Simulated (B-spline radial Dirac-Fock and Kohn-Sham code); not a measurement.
# Satellites and hypersatellites of the K lines of Am

System: atomic americium, 1s2 2s2 2p6 3s2 3p6 3d10 4s2 4p6 4d10 4f14 5s2 5p6 5d10 5f7 6s2 6p6 7s2.

The computed values come from an atomic code on a B-spline grid: relaxed Dirac-Fock hole states (ΔSCF) with Breit and QED corrections and a finite nucleus. Each two-hole energy is an average over J within one jj subconfiguration, not an observable level; in light atoms, where LS coupling holds, the j-resolved values are not observed lines, and for a K spectator the Kα1 hypersatellite is nearly forbidden. Electron correlation is not included.

Lines without a spectator: Kα2 (K-L2) 102019.3 eV, Kα1 (K-L3) 106460.0 eV, Kβ3 (K-M2) 119220.5 eV, Kβ1 (K-M3) 120261.0 eV. Shifts in eV with one spectator hole (a dash: not computed, or left out as unreliable):

```csv
spectator hole,Kα2,Kα1,Kβ3,Kβ1
K (1s),+1486.0,+1687.4,+1951.8,+2000.4
L2 (2p1/2),+214.0,+315.4,–,+534.2
L3 (2p3/2),+114.0,+142.9,+319.5,–
M2 (3p1/2),–,+55.1,+91.5,+110.0
M3 (3p3/2),+19.76,–,+61.3,+65.3
M4 (3d3/2),+5.50,+3.45,–,–
M5 (3d5/2),-1.00,+5.09,–,–
```
